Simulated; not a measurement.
Tl III, 79 electrons, occupied as [Xe] 4f14 5d10 6s1 (the NIST ground configuration). Calculated with a radial shooting solver on a logarithmic mesh with Libxc functionals: Dirac Kohn-Sham, AM05, spin-unpolarised, spherical densities, point nucleus.

Radial electron density D(r) = 4 pi r^2 rho(r):

r (bohr),D(r) (e/bohr)
0.002358,38.55
0.002745,46.25
0.00317,54.44
0.00369,63.93
0.004262,73.52
0.004961,83.91
0.005776,94.07
0.00667,102.9
0.007765,110.6
0.008968,115.8
0.01044,118.3
0.01206,117.9
0.01404,114.8
0.01634,110.2
0.01887,106.2
0.02197,104.7
0.02537,107.5
0.02954,115.9
0.03411,127.8
0.03971,141.1
0.04623,150.2
0.05339,150.9
0.06216,142.7
0.07178,130.5
0.08357,120.9
0.09651,121.1
0.1124,130.8
0.1308,141.1
0.1511,140.0
0.1759,122.9
0.2031,99.32
0.2364,82.10
0.2731,81.26
0.3179,90.36
0.3701,94.30
0.4274,84.63
0.4975,64.16
0.5746,44.91
0.6689,31.96
0.7725,26.45
0.8994,23.51
1.047,20.07
1.209,15.76
1.408,11.05
1.626,7.280
1.893,4.365
2.186,2.508
2.544,1.275
2.962,0.5733
3.421,0.2330
3.983,0.07470
4.599,0.02054
5.354,0.004015
6.184,0.0006320

D(r) has 4 maxima, at r = 0.0110, 0.0501, 0.139, 0.358 bohr, and minima at 0.0216, 0.0898, 0.256 bohr, inside which lie 2.03, 11.07, 30.12 electrons.

The run behind this needed 0.24 s on one thread of Arm Neoverse N1. The host was shared, so the time is rough.
